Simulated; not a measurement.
The numbers below are computed, except where a source is named.
Bk4+, 93 electrons, occupied as [Rn] 5f7. Code: a radial shooting solver on a logarithmic mesh with Libxc functionals. Model: scalar-relativistic Kohn-Sham, LDA (Slater exchange, Perdew-Zunger correlation), spin-polarised, spherical densities, finite nucleus; open shells are filled with parallel spins first (spin-orbit coupling, left out, can overturn this in heavy ions); Fermi nuclear charge, rms radius 5.82 fm (estimated from 0.836 A^(1/3) + 0.57 fm).

Normalised radial functions P(r) = r R(r), r in bohr:

r	6s down	6p up
0.001667	0.1083	0.0065
0.002224	0.1232	0.0102
0.002966	0.1363	0.0158
0.003987	0.1445	0.0248
0.005318	0.1432	0.0378
0.00715	0.1262	0.0572
0.009537	0.0883	0.0831
0.01282	0.0232	0.1168
0.0171	-0.0623	0.1524
0.02281	-0.1527	0.1804
0.03067	-0.2119	0.1808
0.0409	-0.1856	0.1280
0.05499	-0.0388	0.0040
0.07334	0.1748	-0.1547
0.09782	0.3010	-0.2530
0.1315	0.1539	-0.1614
0.1754	-0.2142	0.1191
0.2358	-0.4138	0.3490
0.3145	-0.0801	0.1974
0.4195	0.4790	-0.2668
0.564	0.4983	-0.5176
0.7523	-0.2145	-0.1400
1.011	-0.9430	0.5715
1.349	-1.0174	0.9507
1.814	-0.6076	0.7996
2.419	-0.2179	0.4130
3.226	-0.0430	0.1269
4.338	-0.0037	0.0194

6s down: eigenvalue -95.537 eV, 5 radial nodes at r = 0.0140, 0.0581, 0.150, 0.327, 0.700 bohr, <r> = 1.30 bohr, 90 % of the charge inside 1.84 bohr. 6p up: eigenvalue -65.753 eV, 4 radial nodes at r = 0.0554, 0.157, 0.359, 0.799 bohr, <r> = 1.57 bohr, 90 % of the charge inside 2.23 bohr.

Cost: the calculation behind this took 0.32 s of wall time on one thread (processor not recorded).
